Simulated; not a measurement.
`F[C@H]1O[Si@H]1[GeH3]` + H₂ → `FC1O[SiH2]1` + GeH₄ at 700 K and 1 bar (hydrogenolysis of the Si–Ge bond).

Gas-phase electronic energies from the program, PBE0-D4/def2-TZVP geometries. CCSD(T)/CBS adds triple-zeta CCSD(T) − MP2 to the extrapolated MP2 energy (def2 sets, frozen cores). This one scheme is used for every species. For Ge outer-core shells are correlated without core-valence functions, which leaves a few kJ/mol of doubt a bond. Scalar relativity is left out up to krypton.

```json
{"species": "`F[C@H]1O[Si@H]1[GeH3]`", "CCSD(T)/CBS energy (Eh)": "-2581.18463", "H − E (kJ/mol)": "226.5", "S (J/(mol·K))": "486.0"}
{"species": "H₂", "CCSD(T)/CBS energy (Eh)": "-1.17544", "H − E (kJ/mol)": "46.8", "S (J/(mol·K))": "155.3"}
{"species": "`FC1O[SiH2]1`", "CCSD(T)/CBS energy (Eh)": "-503.86425", "H − E (kJ/mol)": "157.0", "S (J/(mol·K))": "364.1"}
{"species": "GeH₄", "CCSD(T)/CBS energy (Eh)": "-2078.49493", "H − E (kJ/mol)": "112.9", "S (J/(mol·K))": "267.3"}
```

H − E and S are ideal-gas, rigid-rotor, harmonic terms from PBE0-D4/def2-TZVP, for one conformer and one mirror image of each species. For small species the MP2-based limit differs from directly extrapolated CCSD(T) by up to some mEh (0.8 for H₂); such offsets cancel only in part. 1 Eh = 2625.50 kJ/mol, R = 8.31446 J/(mol·K).

By hand: ΔE, ΔH, ΔS and ΔG.

ΔE = (-503.86425) + (-2078.49493) − (-2581.18463) − (-1.17544) = 0.00089 Eh = 2.3 kJ/mol. Δ(H − E) = 157.0 + 112.9 − 226.5 − 46.8 = -3.4, so ΔH = -1.1 kJ/mol. ΔS = 364.1 + 267.3 − 486.0 − 155.3 = -9.9 J/(mol·K). ΔG = -1.1 − 700 × (-9.9)/1000 = 5.8 kJ/mol.

By hand: the equilibrium constant, and the temperature at which ΔG would vanish if ΔH and ΔS stayed fixed.

log₁₀ K = −ΔG/(RT ln 10) = -0.4. ΔG = 0 at ΔH/ΔS = 111 K, though so small a ΔH makes that figure unsure.

TΔS isn't small against ΔH here. The sign of ΔG lies within the doubt. A doubt of 5 kJ/mol in ΔE shifts log₁₀ K by 0.4 here. Other conformers and mirror images would add mixing entropy, several J/(mol·K) or more a flexible species. These are equilibria of isolated gas molecules and say nothing of rates. Largest T1 diagnostic: 0.015 (customary marks: 0.02 for closed shells, 0.045 for open ones).

Wall-clock times of runs on species here (2 to 10 atoms): PBE0-D4/def2-TZVP relaxation (4 runs), 0.15 to 77 s each; PBE0-D4/def2-TZVP vibrational analysis (4 runs), 0.15 s to 3 min each. They ran on 2 to 4 threads of Arm Neoverse V1 (where recorded). Some hosts were shared with other jobs. The program was a development build.
